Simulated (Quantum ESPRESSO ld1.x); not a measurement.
The lead ion Pb+, 81 electrons, occupied as [Hg] 6p1. Calculated with ld1.x of Quantum ESPRESSO 7.5: non-relativistic Kohn-Sham, PW91, spin-unpolarised, spherical densities, point nucleus; relativity is left out, which matters for an element this heavy.

Normalised radial functions P(r) = r R(r), r in bohr:

```
   r/bohr * 4f, o 6p (the largest magnitude, 1.55, reaches the edge; | marks zero, & curves that meet)
0.0009734                             &
 0.001133                             &
 0.001319                             &
 0.001548                             &
 0.001802                             &
 0.002098                             &
 0.002443                             &
 0.002866                             &
 0.003337                             &
 0.003885                             &
 0.004559                             &
 0.005307                             &
 0.006178                             &
 0.007192                             &
  0.00844                             &
 0.009826                             &
  0.01144                             &
  0.01332                             *o
  0.01563                             *o
  0.01819                             *o
  0.02118                             *o
  0.02466                             *o
  0.02893                             *o
  0.03368                             * o
  0.03921                             * o
  0.04602                             |&
  0.05357                             |&
  0.06237                             |&
  0.07261                             o *
   0.0852                            o|   *
  0.09919                            o|    *
   0.1155                           o |      *
   0.1344                           o |         *
   0.1578                           o |            *
   0.1837                            o|                *
   0.2138                             o                    *
   0.2509                             | o                     *
   0.2921                             |  o                      *
     0.34                             |  o                       *
   0.3958                             |  o                      *
   0.4645                             |o                      *
   0.5408                            o|                    *
   0.6296                          o  |                *
   0.7329                        o    |           *
   0.8601                        o    |       *
    1.001                         o   |    *
    1.166                            o|  *
    1.357                             | &
    1.592                             |*    o
    1.854                             *       o
    2.158                             *         o
    2.533                             *          o
    2.948                             *          o
    3.432                             *         o
    3.996                             *       o
    4.689                             *    o
    5.459                             *   o
    6.355                             * o
    7.399                             *o
    8.682                             &
    10.11                             &
```

4f: eigenvalue -159.49 eV, 0 radial nodes, <r> = 0.444 bohr, 90 % of the charge inside 0.702 bohr. 6p: eigenvalue -9.980 eV, 4 radial nodes at r = 0.0748, 0.210, 0.495, 1.23 bohr, <r> = 3.08 bohr, 90 % of the charge inside 4.57 bohr.

Run time: the run behind this needed 0.7 s of wall time on one thread (processor not recorded).
